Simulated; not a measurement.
Reactions of `[GaH2][O][SbH2]`.

Calculated with an electronic-structure code (gas phase, PBE0-D4/def2-TZVP geometries, no zero-point term in ΔE). CCSD(T)/CBS adds triple-zeta CCSD(T) − MP2 to the extrapolated MP2 energy (def2 sets, frozen cores). This one scheme is used for every species. def2 core potentials past Kr. For Ga, I, Sb, Se outer-core shells are correlated without core-valence functions, which leaves a few kJ/mol of doubt a bond. Scalar relativity is left out up to krypton. One conformer a species, not always the lowest.

**Question.** Order these by ΔE at CCSD(T)/CBS, lowest first. (Estimate.)
A. `[GaH2][O][SbH2]` + `BCl` → `Cl[BH][GaH2]` + `[OH][SbH2]`
B. `[GaH2][O][SbH2]` + `F[SiH2]N[SiH3]` → `F[SiH2][N]([SiH3])[GaH2]` + `[OH][SbH2]`
C. `[GaH2][O][SbH2]` + HI → `[SbH2][I]` + `[OH][GaH2]`
D. `[GaH2][O][SbH2]` + H₂Se → `[GaH2][SeH]` + `[OH][SbH2]`
E. `[GaH2][O][SbH2]` + difluoromethane → `F[CH](F)[GaH2]` + `[OH][SbH2]`

**Answer.** C (-0.92 eV), D (-0.40 eV), B (+0.14 eV), A (+0.98 eV), E (+1.28 eV).

Largest T1 diagnostic: 0.016, for `[GaH2][O][SbH2]`.

Wall times of runs on species here: PBE0-D4/def2-TZVP vibrational analysis (12 runs), 3.1 s to 2.1 min each. They ran on 2 threads of various AMD EPYC, Arm Neoverse and Intel Xeon processors (where recorded), plus one NVIDIA H100 GPU for one of the runs. Some shared hosts and GPUs; development build.
